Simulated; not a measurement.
Isoelectronic series with 81 electrons, all held in the configuration [Hg] 6p1, which need not be the ground one along the series. Calculated with a radial shooting solver on a logarithmic mesh with Libxc functionals: scalar-relativistic Kohn-Sham, PBEsol, spin-unpolarised, spherical densities, finite nucleus; Fermi nuclear charge, rms radius of each element as measured or else 0.836 A^(1/3) + 0.57 fm. Total energies (hartree) and mean radii <r> (bohr):

\begin{tabular}{lrrrr}
ion & E (hartree) & 6p & 6s & 5d \\ \hline
Tl & -20235.2234 & 3.805 & 2.474 & 1.391 \\
Rn5+ & -23535.7670 & 2.018 & 1.709 & 1.060 \\
Pa10+ & -27160.8196 & 1.555 & 1.367 & 0.8826 \\
Cm15+ & -31129.6927 & 1.292 & 1.152 & 0.7636 \\
Md20+ & -35468.6891 & 1.115 & 0.9988 & 0.6760 \\
Sg25+ & -40210.2229 & 0.9844 & 0.8815 & 0.6079 \\
Rg30+ & -45395.3274 & 0.8827 & 0.7875 & 0.5530 \\
Lv35+ & -51077.6346 & 0.8007 & 0.7094 & 0.5076 \\
\end{tabular}

Run times: 8 timed runs behind this took 0.11 to 0.12 s of wall time each (median 0.12 s), on one thread (processor not recorded).
